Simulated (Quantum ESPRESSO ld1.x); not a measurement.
Species: Am94+. Configuration: 1s1 (the NIST ground configuration).

Calculated with ld1.x of Quantum ESPRESSO 7.5: scalar-relativistic Kohn-Sham, LDA (Slater exchange, VWN5 correlation), spin-polarised, spherical densities, point nucleus; open shells are filled with parallel spins first.

Energy parts (eV):
total: -142593.0
kinetic: 197831.6
electron-nucleus: -340554.2
Hartree: 1018.6
exchange-correlation: -889.0

Orbitals (lengths in bohr, moments of r in powers of bohr):
\begin{tabular}{lrrr}
orbital & occ. & eigenvalue (eV) & <r> \\ \hline
1s up & 1 & -141870 & 0.01286 \\
1s down & 0 & -140709 & 0.01292 \\
\end{tabular}

The highest occupied level is 1s up at -141870 eV. The density falls to 0.001 e/bohr^3 at r = 0.10 bohr. Summed over all electrons, <r^2> = 0.0002332 bohr^2, which gives a Langevin (diamagnetic) susceptibility term of -0.000185 x 10^-6 cm^3/mol. For comparison, the ionisation energy in NIST's Atomic Spectra Database is 142154 eV (theoretical). In exact Kohn-Sham theory the highest level is minus the ionisation energy; the functional's error, spin-orbit coupling or QED terms that a run lacks, the filling of open shells and the uncertainty of a tabulated value can all part the two. Spin moment in Bohr magnetons: 1.

Beside tabulated values, note that scalar-relativistic runs lack spin-orbit coupling.

Run time: the calculation behind this took 0.75 s on one thread (processor not recorded).
